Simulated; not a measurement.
Born–Oppenheimer molecular dynamics of BH4ISi (7 atoms, charge 0, multiplicity 1). It goes on from the last frame of an earlier run, with new velocities.

The calculation used an electronic-structure code, RKS PBE-D4/def2-SVP.

* ensemble: NVT, Langevin thermostat
* time step: 1 fs
* steps asked: 150
* set temperature: 500 K
* friction: 0.05 /fs
* seed: 567308

First frame:

```xyz
7
Properties=species:S:1:pos:R:3
Si -0.654 0.478 -0.227
B 0.763 -0.683 0.562
I 2.022 -1.725 -0.756
H -1.992 -0.345 -0.085
H -0.457 0.753 -1.698
H -0.861 1.784 0.458
H 1.026 -0.968 1.776
```

**Question.** What does the run give?

**Answer.** All steps were run.

```yaml
steps_done: 150
time_covered: 150 fs
mean_temperature_over_the_second_half: 592 K
spread_of_the_potential_energy_over_the_second_half: 19.7 meV per atom
mean_potential_energy_of_the_second_half_above_the_start: 27.4 meV per atom
```

The mean temperature of the second half is 18 % above the set value. A run of 0.15 ps of so small a system gives no equilibrium averages.

**Question.** What happens to the structure?

**Answer.** The same pairs are bonded in the first frame and the last. Pairs count as bonded within 1.25 times the sum of covalent radii (0.12 Å more for H–H). The details hang on the random start.

**Question.** How do temperature and energy run in time?

**Answer.** 
```
time (fs)  T (K)  potential energy less start (eV)
      0.0    429                             0.000
      5.0    253                             0.077
     10.0    243                             0.041
     15.0    505                            -0.018
     20.0    617                             0.122
     25.0    553                             0.294
     30.0    395                             0.461
     35.0    288                             0.257
     40.0    564                             0.050
     45.0    410                             0.161
     50.0    454                             0.072
     55.0    355                             0.109
     60.0    401                             0.103
     65.0    250                             0.075
     70.0    433                             0.102
     75.0    527                             0.131
     80.0    357                             0.110
     85.0    568                             0.006
     90.0    444                             0.026
     95.0    503                             0.101
    100.0    490                             0.131
    105.0    389                             0.235
    110.0    675                             0.070
    115.0    742                             0.207
    120.0    654                             0.378
    125.0    649                             0.448
    130.0    769                             0.292
    135.0    829                             0.174
    140.0    661                             0.132
    145.0    446                             0.208
    150.0    631                             0.364
```

Time of the run: 5.4 min on 1 thread of Arm Neoverse V1, on a shared host, peak memory 0.15 GiB.
